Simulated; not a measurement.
All-electron atom: Fr LXXVII in [He] 2s1.5 2p6 3s1 4s0.5 (fractional occupations, a model configuration). All-electron calculation, Dirac Kohn-Sham, PBEsol, spin-unpolarised, spherical densities, finite nucleus; Fermi nuclear charge, rms radius 5.6951 fm. Program: a radial shooting solver on a logarithmic mesh with Libxc functionals.

Unscreened Slater integrals over Kohn-Sham orbitals (hartree). Large and small components are both included.

integral           value
F0(4s1/2,4s1/2)   3.2909
F0(4s1/2,3s1/2)   4.0155
G0(4s1/2,3s1/2)  0.35860
F0(4s1/2,2p3/2)   4.6575
G1(4s1/2,2p3/2)  0.27074
F0(4s1/2,2p1/2)   4.7598
G1(4s1/2,2p1/2)  0.28715
F0(3s1/2,3s1/2)   6.1321
F0(3s1/2,2p3/2)   7.9712
G1(3s1/2,2p3/2)  0.83897
F0(3s1/2,2p1/2)   8.2374
G1(3s1/2,2p1/2)  0.86230
F0(2p3/2,2p3/2)   15.585
F2(2p3/2,2p3/2)   7.4188
F0(2p3/2,2p1/2)   16.851
G2(2p3/2,2p1/2)   7.0898
F0(2p1/2,2p1/2)   18.613

Cost: the calculation behind this took 0.05 s of wall time on one thread (processor not recorded).
